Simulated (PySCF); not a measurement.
[PySCF 2.14.0 with density-fitted response routines: GFN2-xTB geometry; GIAO PBE0/pcSseg-1 shieldings; a single conformation; non-relativistic Hamiltonian; fast rotation and ring inversion assumed for equivalent nuclei; isolated molecule]

Shifts are taken against calculated references (same method and geometry level): $^{1}$H, $^{13}$C vs TMS. Acid and N–H amide carbonyl carbons lie up to 10 ppm further downfield in solution (hydrogen bonding). Shifts are as computed. Against solution values, carbons near 30 ppm lie about +3 ppm off and those near 130 ppm about +5 ppm. Of 1309 compounds with measured shifts, 239 miss one by over three times the rms of a fit or turn the order of signals round; such compounds aren't used in these exercises. OH and NH positions are gas-phase values without hydrogen bonding to other molecules.

Question: Order these molecules by the shift of their most shielded carbon-bound hydrogen, lowest δ first.
A. C=C(OC=O)[SiH2]C([SiH3])[SiH3]
B. C/C(=C/C=O)[SiH2]O[SiH2][SiH3]
C. CO[C@@H]1C[C@@H](F)[C@H]2O[C@H]21

Answer: A (-0.27 ppm, hydrogen on an sp3 CH bonded to 3 Si), C (1.64 ppm, hydrogen on an sp3 CH2 in a ring), B (2.69 ppm, hydrogen on an allylic methyl carbon).

Question: Order these molecules by the shift of their most deshielded carbon, lowest δ first.
A. CO[C@@H]1C[C@@H](F)[C@H]2O[C@H]21
B. C/C(=C/C=O)[SiH2]O[SiH2][SiH3]
C. C/C(=C\C(=O)O)[SiH]([SiH3])[SiH3]
D. C=C(OC=O)[SiH2]C([SiH3])[SiH3]

Answer: A (97.7 ppm, sp3 CH bonded to F), D (165.9 ppm, ester carbonyl carbon), C (176.1 ppm, β carbon of a C=C–C=O unit), B (205.7 ppm, β carbon of a C=C–C=O unit).

Question: How many $^{13}$C and $^{1}$H signals does each give (equivalence by symmetry and fast rotation, but not about amide C–N or C=N bonds)? `C=C(OC=O)[SiH2]C([SiH3])[SiH3]`, `C/C(=C/C=O)[SiH2]O[SiH2][SiH3]`, `CO[C@@H]1C[C@@H](F)[C@H]2O[C@H]21`, `C/C(=C\C(=O)O)[SiH]([SiH3])[SiH3]`

Answer: C=C(OC=O)[SiH2]C([SiH3])[SiH3]: 4 C, 6 H; C/C(=C/C=O)[SiH2]O[SiH2][SiH3]: 4 C, 6 H; CO[C@@H]1C[C@@H](F)[C@H]2O[C@H]21: 6 C, 7 H; C/C(=C\C(=O)O)[SiH]([SiH3])[SiH3]: 4 C, 5 H.

Timing: 4 timed runs behind this (PBE0/pcSseg-1 NMR shielding; inputs of 18 to 21 atoms) took 31 s to 1.7 min of wall time each, on one thread of Arm Neoverse N1 or Arm Neoverse V1. The hosts were shared, so the times are rough.
